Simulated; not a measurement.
Reaction (redistribution): `C=C(C)BC` + `F/C=N/[SiH2]F` → `C=C(C)B(C)F` + `C=N[SiH2]F`

Computed with an electronic-structure code on PBE0-D4/def2-TZVP structures; ΔE is electronic, products minus reactants. CCSD(T)/CBS adds triple-zeta CCSD(T) − MP2 to the extrapolated MP2 energy (def2 sets, frozen cores). DFT in def2-TZVPP. One conformer a species, not always the lowest.

`C=C(C)BC`:

Z-matrix (Å, degrees):
```
C
C 1 1.501
H 1 1.094 2 111.0
H 1 1.094 2 111.0 3 -118.0
H 1 1.093 2 112.1 3 121.0
B 2 1.551 1 121.6 3 59.2
C 2 1.340 1 121.0 3 -120.8
C 6 1.559 2 124.7 1 0.6
H 6 1.203 2 116.8 1 179.6
H 7 1.085 2 120.8 1 -180.0
H 7 1.089 2 122.5 1 0.1
H 8 1.099 6 108.1 2 114.2
H 8 1.092 6 115.9 2 -6.9
H 8 1.096 6 110.9 2 -131.8
```

`F/C=N/[SiH2]F`:

```xyz
8

F    -0.231    0.166   -2.719
C    -0.350   -0.154   -1.430
N     0.316    0.420   -0.564
Si    0.354    0.204    1.133
F    -0.658   -0.940    1.616
H    -1.088   -0.952   -1.320
H    -0.062    1.470    1.769
H     1.718   -0.213    1.515
```

`C=C(C)B(C)F`:

```xyz
14

C    -1.327   -1.071   -1.147
C    -0.586   -0.388   -0.271
C    -1.055   -0.152    1.135
B     0.799    0.169   -0.732
C     1.774    0.971    0.189
F     1.168   -0.062   -1.996
H    -0.983   -1.239   -2.162
H    -2.298   -1.485   -0.885
H    -1.124    0.917    1.356
H    -0.352   -0.571    1.862
H    -2.034   -0.599    1.316
H     2.682    1.291   -0.323
H     2.059    0.366    1.057
H     1.275    1.854    0.603
```

`C=N[SiH2]F`:

Cartesian coordinates in Å:
```
C 0.803 -0.744 -1.073
N 0.812 0.006 -0.065
Si -0.500 0.608 0.863
F -1.932 0.118 0.332
H -0.111 -1.147 -1.532
H 1.745 -1.037 -1.551
H -0.343 0.113 2.246
H -0.474 2.084 0.780
```

CCSD(T)/CBS gives -167.5 kJ/mol.

Question: Another level gave -157.6 kJ/mol. Which?
A. CCSD(T)/def2-TZVPP
B. B2PLYP/def2-TZVPP
C. ωB97X-V/def2-TZVPP
D. PBE-D4/def2-TZVPP

Answer: C. ωB97X-V -157.6, CCSD(T)/def2-TZVPP -166.5, B2PLYP -162.0, PBE-D4 -150.2 kJ/mol.

Largest T1 diagnostic among the species: 0.013.

From PBE to PBE0 (25 % exact exchange), in def2-TZVPP and without D4, ΔE moves by −5.1 kJ/mol.

CCSD(T)/CBS has its own doubt, a few kJ/mol and more with outer-core shells, so smaller differences from it don't rank the levels.

Wall times of runs on species here (8 to 14 atoms): PBE0-D4/def2-TZVPP single point (4 runs), 2 to 3.6 s each; PBE-D4/def2-TZVPP single point (4 runs), 1.9 to 3.4 s each; wB97X-V/def2-TZVPP single point (4 runs), 6 to 9.5 s each; PBE0-D4/def2-TZVP relaxation (4 runs), 21 to 55 s each; PBE0-D4/def2-TZVP vibrational analysis (3 runs), 81 s to 4.3 min each; CCSD(T)/def2-TZVPP single point (4 runs), 43 s to 9.2 min each. They ran on 2 to 4 threads of various Arm Neoverse and Intel Xeon processors. The hosts were shared, so the times are rough. The program was a development build.
